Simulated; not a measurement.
Singlet and triplet states: SiXY, Y = hydroxy. Gas-phase values, no solvent. Strings in code marks are SMILES.

Quantity: adiabatic spin-state energy, in kJ/mol. Some species have an unstable restricted or a spin-contaminated DFT solution; their geometries come from it and their DFT energies are left out. Coupled cluster starts from unrestricted HF for open shells and from restricted HF for singlets.

A: `O[Si]O`: multiplicity 3 minus multiplicity 1
B: `O=C[Si]O`: multiplicity 3 minus multiplicity 1
C: `O[Si][AlH2]`: multiplicity 3 minus multiplicity 1
D: `O[Si][SiH3]`: multiplicity 3 minus multiplicity 1
E: `O[SiH]`: multiplicity 3 minus multiplicity 1
F: `C#C[Si]O`: multiplicity 3 minus multiplicity 1

Put the candidates in order of adiabatic spin-state energy, lowest first, for frozen-core SC-NEVPT2@CASSCF(2e,2o)/cc-pVTZ // PBE0-D3(BJ)/def2-TZVP.

C (29.32 kJ/mol), D (105.3 kJ/mol), B (138.6 kJ/mol), E (156.9 kJ/mol), F (189.5 kJ/mol), A (256.2 kJ/mol)
